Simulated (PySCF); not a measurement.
# Telling isomers of C4H6F4Si apart by NMR

[PySCF 2.14.0 with density-fitted response routines: shielding tensors at PBE0/pcSseg-1 (GIAO); structure optimised with GFN2-xTB; averaged over atoms made equivalent by symmetry, fast rotation or ring inversion; non-relativistic Hamiltonian; single conformer; no solvent model]

References, each an isolated molecule treated in the same way: TMS for ¹H, ¹³C. Splittings of carbon signals by F and P are missing where no couplings were computed. Where no couplings were computed, multiplicities follow the n + 1 count of equivalent neighbours, and m marks all less simple cases (inequivalent or close neighbours, rings, F or P nearby). Shifts are as computed. Against solution values, carbons near 30 ppm lie about +3 ppm off and those near 130 ppm about +5 ppm. Of 1309 compounds with measured shifts, 239 miss one by over three times the rms of a fit or turn the order of signals round; such compounds aren't used in these exercises.

(1) Tabulate the signals of `C[SiH2]/C(F)=C/C(F)(F)F`, `C/C(F)=C/C(F)(F)[SiH2]F` and their relative energies.

(2) What is the quickest way to tell C[SiH2]/C(F)=C/C(F)(F)F from C/C(F)=C/C(F)(F)[SiH2]F?

Results:

(1) 
```json
{"SMILES": "C[SiH2]/C(F)=C/C(F)(F)F", "carbon types": "2×C 1×CH 1×CH3", "δC": "186.6, 131.0, 121.8, -7.2", "δH": "5.64 (m, 1H), 4.39 (m, 2H), 0.49 (t, 3H)", "E rel. (kcal/mol)": "21.0"}
{"SMILES": "C/C(F)=C/C(F)(F)[SiH2]F", "carbon types": "2×C 1×CH 1×CH3", "δC": "174.6, 129.7, 113.9, 20.8", "δH": "5.33 (m, 1H), 5.13 (m, 2H), 2.18 (m, 3H)", "E rel. (kcal/mol)": "0.0"}
```

Energies are electronic energies at PBE0/pcSseg-1 on these geometries, without zero-point or thermal terms, each for the one conformer computed, which needn't be the lowest.

(2) Both give the same number of carbon signals, with the same numbers of each carbon type, so the positions decide. The first has a methyl carbon bonded to Si (CH3) at -7.2 ppm, the second an allylic methyl carbon (CH3) at 20.8 ppm. Their most deshielded carbons lie at 186.6 and 174.6 ppm.

Of two timed runs behind this (PBE0/pcSseg-1 NMR shielding; inputs of 15 atoms), the shorter took 66 s of wall time and the longer 67 s, on one thread of Arm Neoverse N1. The hosts were shared with other jobs.
